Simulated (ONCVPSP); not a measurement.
**Pm (Z = 61) ONCV: all-electron and pseudo phase curves**

ONCVPSP 4.0.1 input, shortened (lines: element, Z, core and valence counts, functional; n l f; lmax; l rc ep ncon nbas qcut; lloc lpopt rc5 dvloc0; l nproj debl; icmod fcfact rcfact), PBE, scalar-relativistic:

```
  Pm 61.00    9    5        4      upf
    1    0    2.00
    2    0    2.00
    2    1    6.00
    3    0    2.00
    3    1    6.00
    3    2   10.00
    4    0    2.00
    4    1    6.00
    4    2   10.00
    4    3    4.00
    5    0    2.00
    5    1    6.00
    5    2    1.00
    6    0    2.00
    3
    0    2.15    0.00    4    8    4.60
    1    1.65    0.00    3    8    4.70
    2    3.15    0.00    3    8    5.10
    3    1.50    0.00    4    9    9.90
    4    5    1.50    0.00
    0    2    4.00
    1    2    1.40
    2    3    2.10
    3    2    0.70
    3    4.75    1.20
```

The phase is arctan(r·R′/R) of the radial function R(r), unwrapped; energies in Ha, scanned from -3 to 5 Ha. A pole is an energy at which the radial function vanishes at the test radius. The pseudo phase is shifted by a multiple of π to meet the all-electron one at the reference energy, and phase errors are pseudo minus all-electron; the curves can meet again beyond the range given. Levels narrower than the energy grid can be missing from the lists of poles.

```
channel  radius (bohr)  reference energy (Ha)  poles, all-electron      poles, pseudo  unbroken range about the reference energy with phases within 0.05 rad  phase error 1 Ha above the reference energy (rad)
      s           2.18                  -0.14          -1.32, 4.37  -1.32, 2.11, 4.63                                                              below 1.7                                             -0.016
      p           1.67                  -0.93                 1.37               1.37                                                              below 4.2                                             +0.000
      d           3.20                  -0.10           0.17, 2.45         0.17, 2.45                                                        the whole range                                             +0.000
      f           1.52                  -0.27                 0.18               0.18                                                        the whole range                                             +0.000
```

Note: no bound ghost flagged; GHOST(+) flagged for s at 57.6 eV.

Phases in the p channel:

| E (Ha) | all-electron | pseudo |
| --- | --- | --- |
| -2.98 | 0.977 | 0.976 |
| -2.76 | 0.894 | 0.893 |
| -2.54 | 0.781 | 0.780 |
| -2.32 | 0.622 | 0.621 |
| -2.10 | 0.399 | 0.399 |
| -1.88 | 0.099 | 0.099 |
| -1.66 | -0.250 | -0.250 |
| -1.44 | -0.576 | -0.576 |
| -1.22 | -0.830 | -0.830 |
| -1.00 | -1.012 | -1.012 |
| -0.78 | -1.142 | -1.142 |
| -0.56 | -1.237 | -1.237 |
| -0.34 | -1.309 | -1.309 |
| -0.12 | -1.365 | -1.365 |
| 0.10 | -1.410 | -1.410 |
| 0.32 | -1.448 | -1.448 |
| 0.54 | -1.480 | -1.480 |
| 0.76 | -1.508 | -1.508 |
| 0.98 | -1.532 | -1.532 |
| 1.20 | -1.554 | -1.554 |
| 1.42 | -1.575 | -1.575 |
| 1.64 | -1.595 | -1.595 |
| 1.86 | -1.613 | -1.614 |
| 2.08 | -1.631 | -1.632 |
| 2.30 | -1.650 | -1.651 |
| 2.52 | -1.668 | -1.670 |
| 2.74 | -1.688 | -1.690 |
| 2.96 | -1.708 | -1.712 |
| 3.18 | -1.730 | -1.736 |
| 3.40 | -1.754 | -1.764 |
| 3.62 | -1.781 | -1.797 |
| 3.84 | -1.812 | -1.837 |
| 4.06 | -1.849 | -1.888 |
| 4.28 | -1.894 | -1.959 |
| 4.50 | -1.950 | -2.064 |
| 4.72 | -2.023 | -2.236 |
| 4.94 | -2.123 | -2.551 |

Time and hardware: the ONCVPSP run behind this took 9.5 s on one thread (processor not recorded).
